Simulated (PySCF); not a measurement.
CH5FGe

CH5FGe is a small molecule, neutral, singlet. The structure, one conformer, was relaxed in the gas phase by PBE0-D3(BJ)/def2-SVP. No frequency run checks that it is a minimum.

SMILES: [CH3][GeH2][F]

Coordinates in Å:
```
Ge1     0.929   -0.123    0.018
C2     -0.968    0.257   -0.057
F3      1.110   -1.646    0.858
H4      1.553   -0.332   -1.374
H5      1.716    0.911    0.844
H6     -1.380    0.332    0.959
H7     -1.493   -0.546   -0.593
H8     -1.146    1.207   -0.582
```

Shieldings: GIAO PBE0/pcSseg-2. Shifts are against computed references at the same level: C TMS (σ 184.1 ppm), H TMS (σ 31.24 ppm). Core levels by delta-SCF with SCAN, pcX-2 on the ionised atom and pcseg-1 elsewhere, spin-free X2C; from the vacuum level, for chosen atoms.

(1) Give the NMR and core-level values of the distinct atoms.

(2) By CAM-B3LYP/def2-SVPD (TDDFT singlets, Tamm-Dancoff triplets, ionisation by delta-SCF), where does absorption start, and what does vertical ionisation take?

Answers

(1) 
```
   atoms        bonded to  σ (ppm)  δ (ppm)  core level (eV)
     Ge1  1 C + 1 F + 2 H   1298.6        -                -
      C2       1 Ge + 3 H    185.0     -0.9        1s 290.80
      F3             1 Ge    424.0        -        1s 691.08
   H4 H5             1 Ge    25.77     5.47                -
H6 H7 H8              1 C    30.68     0.56                -
```

Values are those of this one static structure, with the three H of a rotating XH3 group averaged; atoms that internal rotation interchanges would show their mean in an NMR spectrum.

(2) The lowest singlet lies at 7.89 eV (f 0.006), the strongest of the first 6 at 9.16 eV (f 0.378), the lowest triplet at 7.51 eV; vertical ionisation takes 11.60 eV.

Shieldings and excitations lack spin-orbit coupling, which matters at and next to atoms heavier than Zn.

The 3 runs behind this took 48 s in all, one thread each of Arm Neoverse V1 on a shared host, launched as `OMP_NUM_THREADS=1 python cluster_run.py task.json out`.
